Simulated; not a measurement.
Results at the PBE0-D4/def2-TZVP geometry: HOMO energy (PBE0/def2-TZVPP) -7.26 eV; LUMO energy (PBE0/def2-TZVPP) -0.50 eV; size of the dipole moment (ωB97M-V/def2-TZVPP) 1.74 D.

Question: Which molecule gave them?
A. `ClB1N[SiH2]1`
B. `BOC(=C)[SiH3]`
C. `CC=C=S`
D. `OC1[SiH2]S1`

Answer: A. The others give `CC=C=S`: -6.23, -2.00, 1.61; `BOC(=C)[SiH3]`: -7.64, -0.96, 0.81; `OC1[SiH2]S1`: -7.14, -0.44, 1.17.

Wall times of runs on species here: PBE0-D4/def2-TZVP vibrational analysis (3 runs), 62 s to 2 min each. They ran on 2 threads of various AMD EPYC, Arm Neoverse and Intel Xeon processors. Shared hosts; development build.
